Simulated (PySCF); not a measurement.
# Substituent chemical shifts

Parent skeleton `[SiH3:1][NH:2][GeH3:3]`; one hydrogen on atom 1 is replaced by X. Hydrogens on one atom are averaged.

- geometry from PBE0-D3(BJ)/def2-SVP
- NMR shieldings at PBE0/pcSseg-1/GIAO
- program: PySCF 2.14.0 with density-fitted response routines
- non-relativistic Hamiltonian, no solvent model, rapidly exchanging positions averaged, single conformer

Referencing at the same level of theory: 29Si and 1H against TMS; NH3 for 15N; GeMe4 for 73Ge.

Parent (X = H): Si1 -46.7, N2 -11.4, Ge3 -125.0, H(Si1) 4.75, H(Ge3) 4.78 ppm. Effects are Δδ = δ(X) − δ(H), positive for deshielding.

Q: Give Δδ (ppm) for X = COOH, NHCOCH3, NHCHO, vinyl, BMe2, OSiH3.

A: 
```csv
X,SMILES,Si1,N2,Ge3,H(Si1),H(Ge3)
COOH,O=C(O)[SiH2][NH][GeH3],-7.2,-0.5,-11.1,+0.27,+0.14
NHCOCH3,CC(=O)N[SiH2][NH][GeH3],+1.8,+26.8,-7.9,-0.02,+0.04
NHCHO,O=CN[SiH2][NH][GeH3],+4.6,+28.0,-4.6,+0.06,+0.06
vinyl,C=C[SiH2][NH][GeH3],+14.8,+3.8,-1.7,+0.17,+0.06
BMe2,CB(C)[SiH2][NH][GeH3],+1.5,-2.4,-2.3,+0.13,-0.15
OSiH3,[SiH3]O[SiH2][NH][GeH3],+19.2,+37.3,-6.5,+0.07,+0.07
```

Q: Which position responds most, and to which substituents?

A: N2: from -2.4 ppm with BMe2 to +37.3 ppm with OSiH3.

Experimental scales use liquid or dissolved standards, which lie at an offset from isolated NH3 (liquid NH3: subtract about 20 ppm).

Cost: 7 timed runs behind this (PBE0/pcSseg-1 NMR shielding; inputs of 10 to 18 atoms) took 8.4 to 58 s of wall time each (median 18 s), on one thread of Arm Neoverse N1 or Arm Neoverse V2 (where recorded). Some hosts were shared with other jobs, which can slow a run.
